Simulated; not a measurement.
`[BH2][SnH2][AlH][CH3]` + SiH₄ → `[CH3][AlH][SnH2][SiH3]` + BH₃  (formal exchange of groups at the Sn–B bond)

Program: an electronic-structure code. Geometries: PBE0-D4/def2-TZVP. ΔE: electronic, gas phase. CCSD(T)/CBS is the MP2 limit (def2-TZVPP, def2-QZVPP) plus CCSD(T) − MP2 in def2-TZVPP, frozen cores. This one scheme is used for every species. Elements past krypton have def2 core potentials. For Sn outer-core shells are correlated without core-valence functions, which leaves a few kJ/mol of doubt a bond. One conformer a species, not always the lowest.

| species | CCSD/CBS(def2) energy (Eh) |
| --- | --- |
| `[BH2][SnH2][AlH][CH3]` | -523.63373 |
| SiH₄ | -291.45922 |
| `[CH3][AlH][SnH2][SiH3]` | -788.55533 |
| BH₃ | -26.54949 |

(1) Work out ΔE.

Largest T1 diagnostic among the species: 0.014.

## Answers

(1) ΔE = (-788.55533) + (-26.54949) − (-523.63373) − (-291.45922) = -0.01187 Eh = -31.2 kJ/mol. CCSD(T)/CBS gives -30.6 kJ/mol.

The D4 term adds −4.0 kJ/mol with B3LYP and −2.5 kJ/mol with PBE0; it sums over pairs of atoms, weighted by their polarisabilities, and B3LYP, whose exchange is more repulsive, gets the larger term. In def2-TZVPP, CCSD(T) changes the Hartree–Fock value by +6.0 kJ/mol (the triples alone add +0.6 kJ/mol) and MP2 changes it by +3.2 kJ/mol.

B3LYP here is the variant with VWN-RPA as its local correlation; programs differ in this.

Wall times of runs on species here (4 to 13 atoms): PBE0-D4/def2-TZVPP single point (4 runs), 0.45 to 4.6 s each; PBE0-D4/def2-TZVP vibrational analysis (3 runs), 3.5 to 87 s each; PBE0-D4/def2-TZVP relaxation (4 runs), 2 to 81 s each; CCSD(T)/def2-TZVPP single point (4 runs), 0.85 s to 5.9 min each. They ran on 2 to 4 threads of Arm Neoverse V1 or Intel Xeon Platinum 8581C (where recorded). Some hosts were shared, and the program was a development build.
